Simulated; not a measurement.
CH10FNSi, singlet: a trajectory.

Input (in.yaml):

```yaml
crystal:
  periodic: [false, false, false]
  atoms:
    - {symbol: Si, position_ang: [-0.918733, -0.201782, -1.270607]}
    - {symbol: H, position_ang: [0.010395, -1.339772, -1.001002]}
    - {symbol: H, position_ang: [-1.840582, -0.642145, -2.354142]}
    - {symbol: H, position_ang: [-1.733796, -0.006461, -0.038344]}
    - {symbol: C, position_ang: [0.017772, 1.341009, -1.727561]}
    - {symbol: H, position_ang: [1.034350, 0.288869, 1.666202]}
    - {symbol: F, position_ang: [1.353342, 1.138928, 1.327258]}
    - {symbol: H, position_ang: [0.199383, -1.665215, 1.318417]}
    - {symbol: N, position_ang: [0.465826, -1.142632, 2.145357]}
    - {symbol: H, position_ang: [0.624618, 1.177125, -2.620703]}
    - {symbol: H, position_ang: [-0.671468, 2.164149, -1.928880]}
    - {symbol: H, position_ang: [0.671374, 1.623462, -0.899461]}
    - {symbol: H, position_ang: [1.145940, -1.691073, 2.657443]}
    - {symbol: H, position_ang: [-0.358219, -1.044762, 2.726024]}
basis:
  gaussian: {orbitals: def2-SVP}
hamiltonian: {xc: pbe0, dispersion: d4}
md: {n_steps: 30, timestep: 0.75, temperature: 1500, ensemble: npt_langevin, seed: 703, pressure: 1.0, initial_velocities: maxwell_boltzmann}
```

Run by:

```bash
dft run in.yaml --threads 8 --pin off --events-out ev --progress --plain --max-ram 19148MiB
```

Output of the program:

```
Error: invalid value for `basis.gaussian`: such a run doesn't read md.pressure; remove what it names
```

Hardware: 8 CPU threads of an Arm Neoverse V2, shared host. Wall time 0.05 s; peak host memory 0.61 GiB.


The program refused the input. A pressure has no meaning for a molecule without a cell.